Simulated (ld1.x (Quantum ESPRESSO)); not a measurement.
PBE ultrasoft dataset for lanthanum, non-relativistic all-electron reference.

```
Element                 : La (Z = 57)
Generator               : ld1.x (Quantum ESPRESSO) 7.5
Type                    : ultrasoft
Functional              : PBE
Relativity              : non-relativistic
Frozen core             : [Kr] 4d10
Valence charge          : 11
Reference configuration : 4f0 5s2 5p6 5d2 6s1 6p0
Partial waves           : 5s (bound): rcut 2.10, rcutus 2.15 bohr; 6s (bound): rcut 2.10, rcutus 2.15 bohr; 5p (bound): rcut 2.45, rcutus 2.85 bohr; 6p (bound, empty): rcut 2.45, rcutus 2.85 bohr; 5d (bound): rcut 3.55, rcutus 3.90 bohr; 5d channel at 0.4 Ry: rcut 3.55, rcutus 3.90 bohr; 4f (bound, empty): rcut 1.70, rcutus 1.80 bohr; 4f channel at 1.15 Ry: rcut 1.70, rcutus 1.80 bohr
Local potential         : all-electron potential smoothed inside 3.60 bohr (lloc = -1)
Core correction         : none
Augmentation charge     : PSQ, inside the norm-conserving radii
```

Calculated quality:

| Item | Value |
| --- | --- |
| Cutoffs needed | 10 Ry and 18 Ry (the cutoffs (Ry, on a coarse ladder) from which the occupation-weighted sum of valence levels, in a spherical-Bessel basis at the reference potential, stays within 10 and 1 mRy of its value at 400 Ry) The cutoffs count occupied waves only; the empty 4f level needs 35 Ry at the loose tolerance. |
| Ghost test | no extra level below or beside the all-electron valence levels (s, p, d, f tested) (spherical-Bessel basis up to 400 Ry, 20 bohr box) |
| Configuration tests | test run stopped at test 3 of 7 (negative rho) |
| Lowest eigenvalue of the overlap operator | 0.11 (p channel) |
| Density cutoff estimated by the generator | 214 Ry |

Generation and tests took about 1.2 s on one core of a shared server CPU.
